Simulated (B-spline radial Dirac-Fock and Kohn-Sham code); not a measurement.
**Core and valence levels of Fm³⁵⁺**

System: the Fm³⁵⁺ ion, [Kr] 4d10 4f14 5s2 5p3; nuclear rms radius 5.8852 fm (A = 257).

Level of theory: relaxed Dirac-Fock hole states (ΔSCF) with Breit and QED corrections and a finite nucleus; a B-spline atomic structure program. Correlation energy is missing from these numbers. Energies are counted from the vacuum level. Subshells whose hole state is unreliable or did not converge are left out.

All terms are in eV, carry their sign (relaxation lowers the binding energy) and add up to the binding energy; ⟨r⟩ is the mean radius of the orbital in the initial state.

```
subshell  −ε (Koopmans)  relaxation    Breit  self-energy  vacuum polarisation  binding energy  ⟨r⟩ (bohr)
       K       144176.1      -94.77  -645.41      -483.85               137.64        143089.7       0.012
      L1        28939.0      -49.92   -84.26       -84.13                23.45         28744.2       0.049
      L2        28006.3      -56.91  -139.48       -11.33                 3.77         27802.3       0.040
      L3        22151.3      -48.50   -69.16        -7.88                -0.66         22025.1       0.051
      M1         8403.2      -22.64   -17.79       -19.84                 5.59          8348.5       0.129
      M2         7976.8      -24.99   -29.52        -3.21                 1.00          7920.0       0.121
      M3         6581.6      -20.39   -13.90        -2.19                -0.21          6544.9       0.141
      M4         5926.1      -24.08   -12.94         1.13                -0.24               ?       0.121
      M5         5659.5      -22.81    -8.77         0.48                -0.22          5628.1       0.127
      N1         3062.6       -5.66    -4.81        -5.55                 1.57          3048.1       0.277
      N3         2472.3       -4.40    -3.40        -0.55                -0.07          2463.9       0.310
      N4         2159.6       -4.85    -2.83         0.34                -0.08          2152.2       0.302
      N5         2089.0       -4.41    -1.76         0.17                -0.07          2082.9       0.313
      N6         1681.6       -5.41    -0.80         0.33                -0.06          1675.7       0.292
      N7         1661.9       -5.15    -0.30         0.26                -0.06          1656.7       0.297
      O1         1437.8       -0.66    -1.61        -1.79                 0.51          1434.3       0.530
    O2,3         1267.9       -0.53    -1.57        -0.20                 0.01          1265.6       0.592
```

Task: Which binding energy belongs in the row of M4?

Result: 5890.0 eV, the sum of the terms in that row (to rounding).

For the deepest level, K (1s), the Breit terms make up -0.451 % of the binding energy, QED -0.242 % and orbital relaxation -0.066 %.

Going to the tabulated ground configuration of the next ion removes an electron from O2,3 (5p), computed at 1265.6 eV. NIST lists 1230 ± 60 eV as the ionisation energy of this species (theoretical), -35.61 eV from the computed value, within the stated uncertainty.
